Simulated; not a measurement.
`C[N](C)[Zn][O][SiH3]` + `[F][AlH][F]` → `[F][Al]([F])[Zn][O][SiH3]` + `CNC`  (formal exchange of groups at a Zn–N bond)

Gas-phase electronic energies from the program, PBE0-D4/def2-TZVP geometries. CCSD(T)/CBS adds triple-zeta CCSD(T) − MP2 to the extrapolated MP2 energy (def2 sets, frozen cores). This one scheme is used for every species. DFT in def2-TZVPP. B3LYP here is the variant with VWN-RPA as its local correlation; programs differ in this. HSE06 is defined as in plane-wave codes. Scalar relativity is left out up to krypton. Each species was taken in one conformer, which may not be the lowest.

`C[N](C)[Zn][O][SiH3]`:

```xyz
15

C    -1.541   -0.306   -1.798
N    -1.065   -0.552   -0.463
C    -2.124   -0.897    0.447
Zn    0.611   -0.188    0.070
O     2.287    0.055    0.559
Si    3.284    1.139    1.235
H    -0.721   -0.063   -2.478
H    -2.051   -1.192   -2.207
H    -2.262    0.527   -1.839
H    -2.878   -0.099    0.535
H    -2.654   -1.804    0.115
H    -1.742   -1.097    1.451
H     2.828    2.542    1.001
H     4.650    0.996    0.660
H     3.376    0.938    2.710
```

`[F][AlH][F]`:

Z-matrix (Å, degrees):
```
Al
F 1 1.639
F 1 1.639 2 118.0
H 1 1.559 2 121.0 3 180.0
```

`[F][Al]([F])[Zn][O][SiH3]`:

Cartesian coordinates in Å:
```
F 0.301 4.107 -1.483
Al -0.801 2.935 -1.148
F -2.364 3.233 -1.559
Zn -0.151 0.852 -0.102
O 0.340 -0.640 0.712
Si 0.603 -2.230 0.857
H -0.673 -2.999 0.785
H 1.496 -2.734 -0.227
H 1.250 -2.524 2.165
```

`CNC`:

```xyz
10

C    -0.277   -1.151    0.245
N    -0.662    0.172   -0.191
C     0.402    1.139   -0.050
H    -1.093   -1.854    0.066
H    -0.083   -1.137    1.322
H     0.631   -1.539   -0.248
H    -0.971    0.140   -1.153
H     0.632    1.275    1.011
H     0.082    2.105   -0.444
H     1.340    0.851   -0.556
```

```
             level  ΔE (kJ/mol)  difference from CCSD(T)/CBS
       LDA (SPW92)        -56.9                         -2.9
            PBE-D4        -64.8                        -10.8
           BLYP-D4        -56.8                         -2.8
         r2SCAN-D4        -57.5                         -3.5
            B97M-V        -55.6                         -1.6
        r2SCANh-D4        -58.8                         -4.8
        r2SCAN0-D4        -60.6                         -6.6
          HSE06-D4        -65.8                        -11.8
          BHLYP-D4        -62.1                         -8.1
      CAM-B3LYP-D4        -55.9                         -1.9
           ωB97X-V        -56.7                         -2.7
           ωB97M-V        -60.8                         -6.8
            B2PLYP        -56.2                         -2.2
          PBE-QIDH        -57.0                         -3.0
               PBE        -69.0                        -15.0
            revPBE        -71.9                        -17.9
              BLYP        -65.6                        -11.6
            r2SCAN        -58.8                         -4.8
              PBE0        -69.5                        -15.5
             B3LYP        -66.0                        -12.0
           r2SCANh        -60.2                         -6.2
           r2SCAN0        -62.1                         -8.1
             HSE06        -69.1                        -15.1
         CAM-B3LYP        -59.5                         -5.5
           LC-ωPBE        -56.8                         -2.8
RPA@PBE/def2-TZVPP        -44.5                          9.5
       HF/def2-SVP        -66.9                        -12.9
      MP2/def2-SVP        -41.7                         12.3
     CCSD/def2-SVP        -51.5                          2.5
  CCSD(T)/def2-SVP        -50.2                          3.8
     HF/def2-TZVPP        -68.5                        -14.5
    MP2/def2-TZVPP        -39.8                         14.2
SCS-MP2/def2-TZVPP        -42.9                         11.1
CCSD(T)/def2-TZVPP        -49.8                          4.2
     HF/def2-QZVPP        -67.2                        -13.2
    MP2/def2-QZVPP        -41.7                         12.3
SCS-MP2/def2-QZVPP        -45.0                          9.0
      HF/CBS(def2)        -67.1                        -13.1
     MP2/CBS(def2)        -43.9                         10.1
    CCSD/CBS(def2)        -56.8                         -2.8
       CCSD(T)/CBS        -54.0                            0
```

Largest T1 diagnostic among the species: 0.015.

At CCSD(T), def2-SVP lies +3.8 kJ/mol from the extrapolated value and def2-TZVPP +4.2 kJ/mol. From r2SCAN to r2SCAN0 (25 % exact exchange), in def2-TZVPP and without D4, ΔE moves by −3.3 kJ/mol. In def2-TZVPP, CCSD(T) changes the Hartree–Fock value by +18.6 kJ/mol (the triples alone add +2.8 kJ/mol) and MP2 changes it by +28.7 kJ/mol.

CCSD(T)/CBS has its own doubt, a few kJ/mol, so smaller differences from it don't rank the levels.

Wall-clock times of runs on species here (4 to 15 atoms): CCSD(T)/def2-SVP single point (2 runs), 0.97 to 1.4 s each on 2 threads; CAM-B3LYP-D4/def2-TZVPP single point (4 runs), 1.6 to 2.8 s each on 2 threads, plus one NVIDIA H100 GPU for 2 of the runs; r2SCAN0-D4/def2-TZVPP single point (4 runs), 2.3 to 3.4 s each on 2 threads, plus one NVIDIA H100 GPU for 2 of the runs; LC-wPBE/def2-TZVPP single point (3 runs), 1.8 to 4.8 s each on 2 threads, plus one NVIDIA H100 GPU for 2 of the runs; CCSD(T)/def2-QZVPP single point, 11 s on one NVIDIA H100 GPU, with 2 threads; PBE0-D4/def2-TZVP vibrational analysis (4 runs), 21 s to 2.9 min each on 2 threads, plus one NVIDIA H100 GPU for 2 of the runs. The processor was AMD EPYC 7R13 (where recorded). Some hosts and some GPUs were shared with other jobs. The program was a development build.
